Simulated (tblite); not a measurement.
Compound: C6H10FOSi (charge -1).
Z-matrix (Å and degrees, GFN2-xTB geometry), rows numbered from 1:
```
C 
C   1  1.3531
C   2  1.4134  1  124.46
C   3  1.3677  2  126.39  1   178.02
F   4  1.3924  3  115.68  2  -179.37
C   4  1.4576  3  128.98  2    10.44
C   6  1.5241  4  113.93  3  -158.33
O   6  1.4751  4  110.50  3    82.03
Si  8  1.6132  6  127.54  4   -80.27
H   1  1.0776  2  121.91  3  -179.84
H   1  1.0790  2  121.50  3     1.95
H   2  1.0823  1  118.23  3   179.26
H   3  1.0843  2  117.03  1     0.32
H   6  1.0971  4  109.72  3   -34.48
H   7  1.0884  6  109.61  4  -176.81
H   7  1.0903  6  110.44  4    62.58
H   7  1.0873  6  109.50  4   -57.66
H   9  1.4758  8  111.84  6    64.95
H   9  1.4932  8  109.17  6   -48.48
```

Computed with GFN2-xTB (tblite): harmonic, unscaled wavenumbers at the GFN2-xTB geometry, gas phase. Against measured fundamentals such values can be off by several per cent, at times by over 20. Modes of hydrogen on silicon can be 10 to 20 % off. One conformer, not necessarily the lowest.

Harmonic wavenumbers (cm⁻¹): 50.1, 63.8, 126.8, 152.4, 172.2, 184.3, 215.7, 241.1, 254.3, 278.3, 313.6, 384.2, 436.4, 458.1, 524.4, 593.6, 601.1, 616.7, 679.2, 687.7, 787.8, 799.5, 867.6, 887.0, 955.9, 968.2, 990.3, 1048.8, 1112.9, 1153.5, 1225.9, 1263.7, 1266.5, 1306.9, 1341.9, 1387.5, 1426.3, 1485.1, 1502.7, 1546.0, 1617.1, 1924.2, 2085.6, 2880.3, 2986.2, 3016.0, 3031.1, 3038.0, 3049.6, 3070.9, 3091.6.

A = 1433, B = 1107, C = 723.3 MHz; mass 145.048 u (most abundant isotopes); point group C1, symmetry number 1.

Problem. What is the zero-point energy?

Solution. ½Σν̃ = 30074 cm⁻¹ = 85.99 kcal/mol.

Problem. What is S at 500 K and 1 bar for an ideal gas of classical rigid rotors and harmonic oscillators?

Solution. Translation 43.42, rotation 31.56, vibration 57.73: S = 132.7 cal/(mol K).

Problem. And Cp and H(500 K) − H(0)?

Solution. Cp = 61.94 cal/(mol K), of which vibrations give 53.99 (their classical limit is 51 R = 101.3); H(500 K) − H(0) = 18.75 kcal/mol without the zero-point energy, 14.78 from vibrations.

Problem. Which modes carry the vibrational entropy at 500 K?

Solution. 50.1 cm⁻¹: 5.84; 63.8 cm⁻¹: 5.36; 126.8 cm⁻¹: 4.00; 152.4 cm⁻¹: 3.64; 172.2 cm⁻¹: 3.40; 184.3 cm⁻¹: 3.27 cal/(mol K); the other 45 give 32.21 together.

Problem. What must be added to the electronic energy to get the Gibbs energy at 500 K and 1 bar?

Solution. ZPE + [H(500 K) − H(0)] − T·S = 85.99 + 18.75 − 66.35 = 38.39 kcal/mol.

Problem. How do the functions run with temperature in this model?

Solution. 
```csv
T (K),S (cal/(mol K)),Cp (cal/(mol K)),H − H(0) (kcal/mol),G − H(0) (kcal/mol),ln q(vib)
50,59.7,13.4,0.50,-2.49,0.50
100,71.4,21.1,1.37,-5.78,1.77
298.15,105.4,44.1,7.94,-23.49,7.98
373.15,116.1,51.5,11.53,-31.80,10.33
750,160.8,76.3,36.17,-84.40,21.28
1000,184.0,85.4,56.46,-127.59,27.70
```

q(vib) and H(0) count from the zero-point level.

Hindered rotation and anharmonicity are outside this model. Other conformers, if any are populated, would add a mixing term that is left out. The structure is chiral; the term R ln 2 for an equal mix with its mirror image is left out.
